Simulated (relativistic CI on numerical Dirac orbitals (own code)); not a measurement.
Electric-dipole lines of Ts43+

These numbers are calculated, not measured: Dirac-Coulomb-Breit CI, separate exchange-only KLI orbitals for each configuration, model QED, unscaled Slater integrals (own radial code, finite nucleus).

Configurations in the expansion (outside the closed core [Kr] 4d10 4f14): 5s2 5p6 5d6, 5s2 5p6 5d5 5f, 5s2 5p5 5d7, 5s2 5p6 5d5 5g, 5s2 5p6 5d5 6s, 5s2 5p5 5d6 5f, 5s 5p6 5d7, 5s2 5p6 5d4 5f 6s, 5s2 5p6 5d5 6p, 5s2 5p5 5d6 5g, 5s 5p6 5d6 5f, 5s2 5p6 5d4 6s 6p, 5s2 5p6 5d5 7s, 5s2 5p6 5d5 8s, 5s2 5p6 5d4 6s2, 5s2 5p6 5d3 5f 6s2, 5s2 5p6 5d3 5g 6s2, 5s2 5p5 5d4 5f 6s2, 5p6 5d8, 5p5 5d9, 5p5 5d8 5f. Double excitations out of closed p, d and f shells are left out; levels of such configurations are missing from the list, as are those of other unlisted configurations, and high levels can miss mixing partners. These lack a partner that the ground configuration has and come out too high: 5s2 5p5 5d6 5g.

| λ vac (Å) | Lower | Upper | A (s⁻¹) | log gf | S velocity/length |
| --- | --- | --- | --- | --- | --- |
| 39.015 | 5s2 5p6 5d6 3F_4 [1] | 5s2 5p6 5d5 5f 3D°_3 [187] | 1.04e+12 | 0.22 | 0.77 |
| 39.143 | 5s2 5p6 5d6 5D_4 [5] | 5s2 5p6 5d5 5f 3G°_5 [378] | 1.78e+12 | 0.65 | 0.83 |
| 39.176 | 5s2 5p6 5d6 3P_2 [2] | 5s2 5p6 5d5 5f 3D°_2 [193] | 1.96e+12 | 0.35 | 0.79 |
| 39.233 | 5s2 5p6 5d6 5D_3 [4] | 5s2 5p6 5d5 5f 5D°_2 [370] | 4.81e+12 | 0.74 | 0.80 |
| 39.246 | 5s2 5p6 5d6 3F_4 [1] | 5s2 5p6 5d5 5f 3F°_4 [183] | 1.02e+13 | 1.32 | 0.79 |
| 39.249 | 5s2 5p6 5d6 5D_4 [5] | 5s2 5p6 5d5 5f 3G°_4 [371] | 1.56e+12 | 0.51 | 0.80 |
| 39.251 | 5s2 5p6 5d6 3P_2 [2] | 5s2 5p6 5d5 5f 3P°_1 [191] | 9.04e+12 | 0.80 | 0.78 |
| 39.274 | 5s2 5p6 5d6 5D_1 [6] | 5s2 5p6 5d5 5f 3D°_2 [384] | 2.47e+12 | 0.46 | 0.80 |
| 39.309 | 5s2 5p6 5d6 3P_2 [2] | 5s2 5p6 5d5 5f 3F°_3 [188] | 6.83e+12 | 1.04 | 0.79 |
| 39.339 | 5s2 5p6 5d6 3G_5 [7] | 5s2 5p6 5d5 5f 3H°_6 [387] | 5.22e+12 | 1.20 | 0.83 |
| 39.349 | 5s2 5p6 5d6 5D_4 [5] | 5s2 5p6 5d5 5f 5F°_4 [369] | 3.76e+12 | 0.90 | 0.80 |
| 39.361 | 5s2 5p6 5d6 3H_6 [8] | 5s2 5p6 5d5 5f 3H°_6 [387] | 2.73e+12 | 0.92 | 0.80 |
| 39.379 | 5s2 5p6 5d6 3F_4 [1] | 5s2 5p6 5d5 5f 3D°_3 [179] | 8.05e+12 | 1.12 | 0.77 |
| 39.385 | 5s2 5p6 5d6 3P_2 [2] | 5s2 5p6 5d5 5f 3D°_3 [187] | 1.77e+12 | 0.46 | 0.81 |
| 39.388 | 5s2 5p6 5d6 3H_6 [8] | 5s2 5p6 5d5 5f 3I°_7 [386] | 1.03e+13 | 1.56 | 0.85 |
| 39.390 | 5s2 5p6 5d6 3F_4 [1] | 5s2 5p6 5d5 5f 3G°_5 [178] | 9.06e+12 | 1.37 | 0.81 |
| 39.402 | 5s2 5p6 5d6 3P_0 [3] | 5s2 5p6 5d5 5f 3D°_1 [198] | 8.57e+12 | 0.78 | 0.78 |
| 39.425 | 5s2 5p6 5d6 5D_3 [4] | 5s2 5p6 5d5 5f 5D°_3 [362] | 3.54e+12 | 0.76 | 0.80 |
| 39.438 | 5s2 5p6 5d6 3P_2 [2] | 5s2 5p6 5d5 5f 3P°_2 [185] | 7.36e+12 | 0.93 | 0.77 |
| 39.449 | 5s2 5p6 5d6 3G_5 [7] | 5s2 5p6 5d5 5f 3H°_5 [383] | 3.99e+12 | 1.01 | 0.79 |
| 39.449 | 5s2 5p6 5d6 5D_4 [5] | 5s2 5p6 5d5 5f 5D°_3 [362] | 4.09e+12 | 0.82 | 0.80 |
| 39.467 | 5s2 5p6 5d6 3G_5 [7] | 5s2 5p6 5d5 5f 3H°_6 [381] | 1.42e+12 | 0.63 | 0.83 |
| 39.488 | 5s2 5p6 5d6 5D_1 [6] | 5s2 5p6 5d5 5f 5D°_2 [370] | 3.16e+12 | 0.57 | 0.80 |
| 39.527 | 5s2 5p6 5d6 3G_5 [7] | 5s2 5p6 5d5 5f 3G°_5 [378] | 1.76e+12 | 0.66 | 0.79 |
| 39.589 | 5s2 5p6 5d6 3D_3 [10] | 5s2 5p6 5d5 5f 3D°_3 [394] | 3.27e+12 | 0.73 | 0.79 |
| 39.680 | 5s2 5p6 5d6 3D_3 [10] | 5s2 5p6 5d5 5f 3F°_4 [391] | 3.99e+12 | 0.93 | 0.80 |
| 39.737 | 5s2 5p6 5d6 3G_5 [7] | 5s2 5p6 5d5 5f 5F°_4 [369] | 2.03e+12 | 0.64 | 0.77 |
| 39.850 | 5s2 5p6 5d6 5D_4 [5] | 5s2 5p6 5d5 5f 3G°_5 [345] | 1.98e+12 | 0.72 | 0.81 |
| 39.862 | 5s2 5p6 5d6 5D_3 [4] | 5s2 5p6 5d5 5f 3G°_4 [343] | 3.44e+12 | 0.87 | 0.80 |
| 39.910 | 5s2 5p6 5d6 5D_3 [4] | 5s2 5p6 5d5 5f 5P°_3 [339] | 3.24e+12 | 0.73 | 0.78 |
| 39.935 | 5s2 5p6 5d6 5D_4 [5] | 5s2 5p6 5d5 5f 5P°_3 [339] | 1.61e+12 | 0.43 | 0.77 |
| 39.949 | 5s2 5p6 5d6 3F_2 [9] | 5s2 5p6 5d5 5f 1F°_3 [375] | 2.78e+12 | 0.67 | 0.80 |
| 39.963 | 5s2 5p6 5d6 5D_4 [5] | 5s2 5p6 5d5 5f 5F°_5 [338] | 3.06e+12 | 0.91 | 0.81 |
| 40.023 | 5s2 5p6 5d6 3D_3 [10] | 5s2 5p6 5d5 5f 1F°_3 [375] | 2.02e+12 | 0.53 | 0.77 |
| 40.029 | 5s2 5p6 5d6 3G_5 [7] | 5s2 5p6 5d5 5f 3H°_6 [354] | 3.11e+12 | 0.99 | 0.82 |
| 40.052 | 5s2 5p6 5d6 3H_6 [8] | 5s2 5p6 5d5 5f 3H°_6 [354] | 3.48e+12 | 1.04 | 0.76 |
| 40.200 | 5s2 5p6 5d6 3H_6 [8] | 5s2 5p6 5d5 5f 3H°_6 [349] | 1.91e+12 | 0.78 | 0.77 |
| 40.271 | 5s2 5p6 5d6 3H_6 [8] | 5s2 5p6 5d5 5f 3G°_5 [345] | 1.25e+12 | 0.52 | 0.76 |
| 40.286 | 5s2 5p6 5d6 3G_5 [7] | 5s2 5p6 5d5 5f 3G°_4 [343] | 2.84e+12 | 0.79 | 0.76 |
| 42.563 | 5s2 5p6 5d6 5D_3 [4] | 5s2 5p6 5d5 5f 3F°_4 [241] | 9.09e+11 | 0.35 | 0.80 |
| 42.592 | 5s2 5p6 5d6 5D_4 [5] | 5s2 5p6 5d5 5f 3F°_4 [241] | 9.66e+11 | 0.37 | 0.78 |
| 42.904 | 5s2 5p6 5d6 3H_6 [8] | 5s2 5p6 5d5 5f 3G°_5 [251] | 1.22e+12 | 0.57 | 0.78 |
| 48.524 | 5s2 5p6 5d6 3H_6 [8] | 5s2 5p6 5d5 5f 3K°_7 [155] | 8.08e+11 | 0.63 | 0.82 |
| 48.733 | 5s2 5p6 5d6 3F_4 [1] | 5s2 5p6 5d5 5f 3G°_5 [54] | 7.24e+11 | 0.45 | 0.79 |
| 49.160 | 5s2 5p6 5d6 3F_4 [1] | 5s2 5p5 5d7 3F°_4 [52] | 6.40e+11 | 0.32 | 0.86 |

Terms are leading LS components. Brackets give the number of a level in order of energy, since labels repeat. The list gives strong lines, with weight on those to low levels, among the lowest 400 of 10539 levels, so that lines to higher ones, which can be the strongest, are missing. Levels whose partners in the same complex of configurations lie outside the list can be far off, and so can their lines. Rates are taken at the computed energies, electric ones in the length gauge. A velocity-to-length ratio far from 1 marks an uncertain rate.

At this charge energies of transitions that change n are usually good to better than 1 %, and those within a shell (Δn = 0) to a few per cent.

LS names give the leading component of a level, which can be under half, so a name can repeat, a term be missing and a line seem to break the LS rules.

Cost: the run behind this took 15 s on one thread of Arm Neoverse V2. The host was shared, so the time is rough.
